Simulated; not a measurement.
Task: Po9+, configuration [Xe] 4f14 5d7. All-electron calculation, Dirac Kohn-Sham, exchange-only PBE, spin-unpolarised, spherical densities, finite nucleus; open shells fill j = l - 1/2 first; Fermi nuclear charge, rms radius 5.5628 fm. Program: a radial shooting solver on a logarithmic mesh with Libxc functionals.

Spin-orbit splittings of the eigenvalues, e(l+1/2) - e(l-1/2), with zeta = 2 splitting/(2l+1) and mean radii in bohr:

| shell | occ. | splitting (eV) | zeta (eV) | <r> j=l-1/2 | <r> j=l+1/2 |
|---|---|---|---|---|---|
| 2p | 6 | 2456 | 1638 | 0.05291 | 0.06208 |
| 3p | 6 | 551.9 | 368.0 | 0.1587 | 0.1754 |
| 3d | 10 | 116.6 | 46.64 | 0.1521 | 0.1571 |
| 4p | 6 | 137.1 | 91.40 | 0.3702 | 0.4050 |
| 4d | 10 | 25.62 | 10.25 | 0.4074 | 0.4184 |
| 4f | 14 | ? | ? | 0.4243 | 0.4302 |
| 5p | 6 | 28.72 | 19.15 | 0.8421 | 0.9189 |
| 5d | 7 | 4.209 | 1.684 | 1.055 | 1.081 |
| 6p | 0 | 7.213 | 4.809 | 1.764 | 1.884 |

Estimate the 4f splitting.

Result: 6.018 eV (zeta = 1.719 eV).

Run time: the calculation behind this took 0.15 s of wall time on one thread (processor not recorded).
